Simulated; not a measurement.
Oligo(thienothiophene): binding per atom (eV) at several levels, gas phase, relaxed structures. Binding counts from free atoms in the multiplicity of their measured ground term, without zero-point energy. A dash marks a value that wasn't run or was left out as unsound. The structures are stationary points that may keep the symmetry of their start.

```csv
species,state,geometry,r2SCAN-D4/def2-SVP,PBE0-D4/def2-SVP
c1cc2sc(-c3cc4sc(-c5cc6sccc6s5)cc4s3)cc2s1,singlet,r2SCAN-D4/def2-SVP,–,5.39
c1cc2sc(-c3cc4sc(-c5cc6sc(-c7cc8sccc8s7)cc6s5)cc4s3)cc2s1,singlet,r2SCAN-D4/def2-SVP,5.37,5.44
c1cc2sc(-c3cc4sc(-c5cc6sc(-c7cc8sc(-c9cc%10sccc%10s9)cc8s7)cc6s5)cc4s3)cc2s1,singlet,r2SCAN-D4/def2-SVP,5.40,5.47
C36H14S12,singlet,PBE-D4/def2-SVP,5.41,5.49
C42H16S14,singlet,PBE-D4/def2-SVP,–,5.50
C48H18S16,singlet,PBE-D4/def2-SVP,5.44,5.52
C54H20S18,singlet,PBE-D4/def2-SVP,5.45,5.52
C60H22S20,singlet,PBE-D4/def2-SVP,5.46,5.53
```

Problem. Estimate the column for PBE-D4/def2-SVP.

Solution. c1cc2sc(-c3cc4sc(-c5cc6sccc6s5)cc4s3)cc2s1 5.55; c1cc2sc(-c3cc4sc(-c5cc6sc(-c7cc8sccc8s7)cc6s5)cc4s3)cc2s1 5.61; c1cc2sc(-c3cc4sc(-c5cc6sc(-c7cc8sc(-c9cc%10sccc%10s9)cc8s7)cc6s5)cc4s3)cc2s1 5.64; C36H14S12 5.66; C42H16S14 5.68; C48H18S16 5.69; C54H20S18 5.70; C60H22S20 5.70.

Time and hardware: 68 timed runs behind this (inputs of 32 to 102 atoms) took 6 s to 2.6 min of wall time each (median 17 s), on one NVIDIA H100 GPU, with 2 to 11 threads of AMD EPYC 7R13. The hosts and some GPUs were shared with other jobs. The program was a development build.
